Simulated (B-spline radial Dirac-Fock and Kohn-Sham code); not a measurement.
Model: Dirac-Fock ΔSCF + Breit + QED. Program: a radial atomic solver. Two-hole levels are in intermediate coupling, intensities from independent-particle Coulomb rates.

Question: These computed lines form the K-LL Auger spectrum of a free neutral atom. Which element, and how are the lines assigned?

```csv
kinetic energy (eV),relative intensity
86370.5,66
87312.4,98
87372.6,20
88133.7,8
93081.6,35
93204.8,12
94016.9,100
99780.7,2
99853.4,26
```

Answer: Fm ([Rn] 5f12 7s2). From low to high energy: K-L1L1 ¹S0, K-L1L2 ³P1, K-L1L2 ³P0, K-L2L2 ³P0, K-L1L3 ¹P1, K-L1L3 ³P2, K-L2L3 ¹D2, K-L3L3 ¹S0, K-L3L3 ³P2. The labels give the leading jj configuration and the leading LS term by weight; in heavy atoms the literature often keeps the label of the LS limit instead.
